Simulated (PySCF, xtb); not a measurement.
B(F)3(HOMe) (CH4BF3O), SMILES CO.FB(F)F (of its parts, which are bonded in the computed structure), neutral, multiplicity 1.

The structure is a stationary point at r2SCAN-D4/def2-SVP. The structure was generated by enumeration; whether it is a known compound was not checked.

Calculation: IEF-PCM-ωB97X/def2-SVP (PySCF 2.14.0).

The values are the electrostatic part of the solvation free energy, E(continuum) − E(gas) at the gas-phase geometry, in a cavity of scaled van der Waals radii (PySCF's table); cavitation and dispersion terms are not included. In vacuum the orbital gap is 15.70 eV. The dipole moment in vacuum is 5.29 D.

| solvent | ε | ΔG(elec) (kcal/mol) | dipole (D) | gap (eV) |
|---|---|---|---|---|
| water | 78.36 | -10.9 | 6.01 | 16.21 |
| ethanol | 24.85 | -10.5 | 5.98 | 16.19 |
| diethylether | 4.24 | -7.6 | 5.79 | 16.07 |

For comparison, GFN2-xTB/ALPB(water) (xtb, at the GFN2-xTB geometry, all terms of that model) gives -11.9 kcal/mol.
